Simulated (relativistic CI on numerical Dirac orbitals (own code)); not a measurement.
Radial Dirac CI calculation of No³²⁺: levels, rates and radial parameters.

Command:

```sh
python run_levels.py task.json out
```

Input:

```
atom No  Z=102  charge=32  electrons=70
nucleus A=259  rms_radius_fm=5.8989
hamiltonian dirac-coulomb  breit=on  qed=on  c_scale=1
orbitals kli  potential=per-configuration
slater_scale 1
correlation none
mixing on
configurations
  [Xe] 4f14 5d2
  [Xe] 4f14 5d 5f
  [Kr] 4d10 4f14 5s2 5p5 5d3
  [Xe] 4f14 5f2
  [Kr] 4d10 4f14 5s2 5p4 5d4
  [Xe] 4f14 5d 5g
  [Xe] 4f14 5d 6s
  [Kr] 4d10 4f14 5s 5p6 5d3
  [Kr] 4d10 4f14 5s2 5p5 5d2 5f
  [Xe] 4f14 5f 6s
  [Xe] 4f14 5d 6p
  [Xe] 4f14 5g2
  [Xe] 4f14 6s2
  [Kr] 4d10 4f14 5s2 5p5 5d2 5g
  [Kr] 4d10 4f14 5s 5p6 5d2 5f
  [Kr] 4d10 4f14 5p6 5d4
  [Kr] 4d10 4f14 5s2 5p4 5d2 5f2
  [Xe] 4f14 5f 6p
  [Xe] 4f14 6s 6p
  [Xe] 4f14 5d 6d
end
```

Hardware: one thread of Intel Xeon Platinum 8488C, on a shared host. Rates were computed among at most 60 levels.

**Question.** How large is the problem, and how long does it take?

**Answer.** 8397 determinants at the lowest M give 8397 levels; 156 SCF iterations in all; about 66 s of CPU and 0.63 GiB at the peak.
